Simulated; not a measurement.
Values are calculated unless marked as measured or tabulated.
Species: the tin ion Sn4+. Configuration: [Ar] 3d10 4s1 4p6 4d10 5s1 (not the ground configuration).

Code: a radial shooting solver on a logarithmic mesh with Libxc functionals. Model: Dirac Kohn-Sham, PBE, spin-unpolarised, spherical densities, finite nucleus; Fermi nuclear charge, rms radius 4.6519 fm.

Energy parts (eV):
part                       energy
total                 -167909.118
kinetic                176783.297
electron-nucleus      -405227.522
Hartree                 64983.382
exchange-correlation    -4448.274

Orbitals (lengths in bohr, moments of r in powers of bohr; <r^-3> diverges for s and p1/2):
| orbital | occ. | eigenvalue (eV) | <r^4> | <r^-3> | <r> |
|---|---|---|---|---|---|
| 1s1/2 | 2 | -29049.14 | 3.406e-06 | - | 0.02905 |
| 2s1/2 | 2 | -4429.821 | 0.0005913 | - | 0.1251 |
| 2p1/2 | 2 | -4141.606 | 0.0003811 | - | 0.1058 |
| 2p3/2 | 4 | -3910.919 | 0.0004480 | 4302 | 0.1112 |
| 3s1/2 | 2 | -898.0835 | 0.02641 | - | 0.3390 |
| 3p1/2 | 2 | -780.9575 | 0.02562 | - | 0.3297 |
| 3p3/2 | 4 | -738.8061 | 0.02907 | 801.3 | 0.3409 |
| 3d3/2 | 4 | -531.7639 | 0.02481 | 125.9 | 0.3123 |
| 3d5/2 | 6 | -523.0617 | 0.02582 | 117.5 | 0.3159 |
| 4s1/2 | 1 | -184.5820 | 0.8199 | - | 0.8117 |
| 4p1/2 | 2 | -145.2761 | 1.059 | - | 0.8544 |
| 4p3/2 | 4 | -137.4777 | 1.204 | 148.4 | 0.8823 |
| 4d3/2 | 4 | -75.1190 | 2.641 | 17.05 | 1.031 |
| 4d5/2 | 6 | -73.9660 | 2.757 | 15.78 | 1.042 |
| 5s1/2 | 1 | -48.9471 | 27.82 | - | 1.984 |

The highest occupied level is 5s1/2 at -48.947 eV. Summed over all electrons, <r^2> = 25.32 bohr^2, which gives a Langevin (diamagnetic) susceptibility term of -20.1 x 10^-6 cm^3/mol. The density falls to 0.001 e/bohr^3 at r = 3.17 bohr.

Run time: the run behind this needed 0.11 s on one thread (processor not recorded).
